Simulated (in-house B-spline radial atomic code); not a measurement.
# Response and correlation of No84+

Closed shell [Ne] 3s2 3p6. Computed with an all-electron radial atomic-structure program (B-spline basis): Dirac-Hartree-Fock, relativistic RPA (time-dependent Dirac-Hartree-Fock) for the response and second-order many-body perturbation theory for correlation, no-pair Dirac-Coulomb Hamiltonian, finite nucleus.

Command:
```bash
python run_mb.py task.json out
```
Settings (nuclear radius in fm, box in bohr, cutoff in hartree):
```
basis_form          2
Z                   102
core_configuration  [Ne] 3s2 3p6
rms_radius          5.89892
mass_number         259
speed_of_light      137.036
box_radius          1.287
lmax                7
intervals           53
virtual_cutoff      260100.0
```

Cost of the run: 1.5 s on 1 thread of Arm Neoverse V1, with other jobs on the host.

```csv
"multipole (bohr³, bohr⁵, bohr⁷)",uncoupled,coupled RPA
dipole,0.00085866,0.00085831
quadrupole,5.6562e-06,5.7795e-06
octupole,2.4016e-07,?
```

(1) What is the coupled octupole polarisability?

(2) Which subshells carry the dipole polarisability?

(3) What does the dipole shielding factor come to?

Dipole polarisability at imaginary frequency:

```tsv
u (Eh)	α(iu) (bohr³)
0	0.0008583
15.7	0.0006871
39.2	0.0004021
78.4	0.0002183
118	0.0001477
157	0.0001112
235	7.26e-05
313	5.217e-05
392	3.952e-05
549	2.531e-05
784	1.519e-05
1180	8.038e-06
1570	4.992e-06
2350	2.453e-06
3920	9.508e-07
7840	2.513e-07
```

(4) What dispersion coefficients follow for two such ions (the dispersion part alone)?

Lowest J = 1 odd-parity excitations:

```csv
energy (eV),oscillator strength,leading channel,weight
388.83,0.0141,3p3/2 → d3/2,0.994
796.68,0.493,3p3/2 → d5/2,0.991
2193.5,0.796,3p1/2 → d3/2,0.999
4841.4,0.505,3p3/2 → s1/2,1.0
5839.1,0.152,3p3/2 → d3/2,0.997
5983.8,1.63,3p3/2 → d5/2,0.997
6603.1,0.0663,3p1/2 → s1/2,0.999
7112.8,0.277,3s1/2 → p1/2,0.998
```

Second-order correlation energy by the highest angular momentum of the excited pair (hartree): s -0.04298, p -0.2478, d -0.6836, f -0.1386, g -0.05213, h -0.01891, i -0.008483, k -0.004353.

(5) What is the second-order correlation energy at the partial-wave limit?

Answers

(1) 2.8848e-07 atomic units, +20 % against the uncoupled value.

(2) 3p3/2 86.3 %, 3p1/2 12.2 %, 3s1/2 0.8 %.

(3) The dipole shielding factor is 0.177, against the exact N/Z = 18/102 = 0.176 of the non-relativistic theorem.

(4) C6 = (3/π)∫α(iu)²du = 2.24e-05 hartree·bohr⁶ and C8 = 1.403e-06 hartree·bohr⁸.

(5) The listed waves sum to -1.1968 hartree; extrapolating the increments as (l + 1/2)⁻⁴ gives -1.2057 hartree, -1.82 eV per electron.
